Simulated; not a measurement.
Values are calculated unless marked as measured or tabulated.
Kinetic energies: the exact non-interacting value of the Kohn-Sham orbitals and orbital-free approximations, as 100 (|E| - |E exact|)/|E exact|, negative where the magnitude is too small. Species: Fr [Rn] 7s1; Mo24+ [Ar]; Zr4+ [Kr]; Cr+ [Ar] 3d5. Level of theory: non-relativistic Kohn-Sham, PBE, spin-polarised, spherical densities, point nucleus (a radial shooting solver on a logarithmic mesh with Libxc functionals). Every spin shell is full or empty, so the densities are truly spherical. Functionals are evaluated on that one density, not self-consistently.

exact (hartree): Fr 22474.8; Mo24+ 3612.95; Zr4+ 3535.95; Cr+ 1043.10
Thomas-Fermi: Fr -4.48; Mo24+ -6.72; Zr4+ -5.66; Cr+ -6.70
von Weizsacker: Fr -65.59; Mo24+ -50.46; Zr4+ -55.18; Cr+ -46.57
TF + vW: Fr +29.93; Mo24+ +42.82; Zr4+ +39.16; Cr+ +46.72
TF + vW/9: Fr -0.65; Mo24+ -1.21; Zr4+ -0.68; Cr+ -0.77
TF + vW/5: Fr +2.41; Mo24+ +3.19; Zr4+ +3.30; Cr+ +3.98
LC94: Fr +0.04; Mo24+ -0.47; Zr4+ +0.07; Cr+ -0.02
APBEK: Fr +0.06; Mo24+ -0.39; Zr4+ +0.14; Cr+ +0.08
revAPBEK: Fr +0.19; Mo24+ -0.15; Zr4+ +0.34; Cr+ +0.36
Perdew 92: Fr -0.65; Mo24+ -1.20; Zr4+ -0.67; Cr+ -0.76
Thakkar: Fr -0.79; Mo24+ -0.92; Zr4+ -0.49; Cr+ -0.38
Pearson: Fr -0.80; Mo24+ -1.70; Zr4+ -0.99; Cr+ -1.37
LKT: Fr +15.43; Mo24+ +23.22; Zr4+ +20.97; Cr+ +25.86
PG1: Fr +12.02; Mo24+ +18.39; Zr4+ +16.54; Cr+ +20.65
DePristo-Kress: Fr -0.18; Mo24+ -0.53; Zr4+ -0.05; Cr+ -0.09
Ernzerhof: Fr -0.45; Mo24+ -0.75; Zr4+ -0.36; Cr+ -0.30

Run times: 4 timed runs behind this took 0.09 to 0.24 s of wall time each, on one thread (processor not recorded).
